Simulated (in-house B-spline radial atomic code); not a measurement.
The outermost shell (largest non-relativistic mean radius) with and without relativity; Dirac values are averaged over j. Computed with a B-spline radial code for spherical atoms: non-relativistic Hartree-Fock and Dirac-Hartree-Fock, averages of the configuration (point nuclei without relativity, finite nuclei with it).

For ions that NIST doesn't list, the configuration is carried over from the isoelectronic series.

| ion | configuration | outermost shell | radius non-relativistic (bohr) | radius Dirac (bohr) | radius change (%) | level non-relativistic (eV) | level Dirac (eV) |
| --- | --- | --- | --- | --- | --- | --- | --- |
| Ne6+ | [He] 2s2 | 2s | 0.71178 | 0.71064 | -0.15997 | -203.833 | -204.12 |
| Ar6+ | [Ne] 3s2 | ? | ? | ? | ? | ? | ? |
| Kr6+ | [Ar] 3d10 4s2 | ? | ? | ? | ? | ? | ? |
| Xe6+ | [Kr] 4d10 5s2 | 5s | 1.7218 | 1.6638 | -3.3669 | -86.808 | -89.912 |
| Rn6+ | [Xe] 4f14 5d10 6s2 | 6s | 1.8854 | 1.7063 | -9.4965 | -79.713 | -88.68 |
| Og6+ | [Rn] 5f14 6d10 7s2 | 7s | 2.1219 | 1.6846 | -20.612 | -71.117 | -92.678 |

(1) Fill in the row of Ar6+.

(2) Fill in the row of Kr6+.

## Answers

(1) outermost shell: 3s; radius non-relativistic (bohr): 1.2009; radius Dirac (bohr): 1.1965; radius change (%): -0.37024; level non-relativistic (eV): -122.040; level Dirac (eV): -122.47.

(2) outermost shell: 4s; radius non-relativistic (bohr): 1.4053; radius Dirac (bohr): 1.3837; radius change (%): -1.5329; level non-relativistic (eV): -105.582; level Dirac (eV): -107.23.

Timing: 12 timed runs behind this took 0.03 to 2.4 s of wall time each (median 0.2 s), on one thread (processor not recorded).
